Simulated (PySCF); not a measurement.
Excitations are Tamm–Dancoff values on a coarser integration grid. The basis has no diffuse functions, so Rydberg states are missing or too high.

# Al12H3NSi (charge 0, multiplicity 1)

Calculation: ωB97X-D3(BJ)/def2-SVP // B3LYP-D3(BJ)/def2-SVP (PySCF).

```json
{
 "HOMO": "-6.67 eV",
 "dipole_moment": "10.00 D",
 "LUMO": "-1.00 eV",
 "HOMO–LUMO gap": "5.68 eV",
 "S1 excitation (TDA)": "2.18 eV",
 "S1 oscillator strength": "0.000",
 "T1 excitation (TDA)": "1.67 eV",
 "S1–T1 gap (TDA)": "0.50 eV",
 "total_energy": "-3254.7331 Ha",
 "cost": "very roughly 110 core-minutes"
}
```

```xyz
17

Si     0.0013     0.6602     1.0703
Al     0.0005    -0.7662    -1.2372
Al    -1.3765    -1.6250     0.9567
Al    -2.2187     0.5977    -0.4127
Al    -0.0041    -0.7934     3.2363
Al    -1.3882     2.8658     0.9782
Al     2.2239     0.5878    -0.4087
Al     0.0063     1.9613    -1.2621
Al     1.3693    -1.6311     0.9594
Al    -2.2563     0.6102     2.3751
Al     0.0022     2.1105     3.4182
Al     1.4005     2.8596     0.9806
Al     2.2562     0.6001     2.3792
N     -0.0032    -1.8645    -3.0219
H     -0.0072    -2.8727    -2.8378
H     -0.8307    -1.6467    -3.5860
H      0.8248    -1.6534    -3.5877
```
Charge 0, spin multiplicity 1.
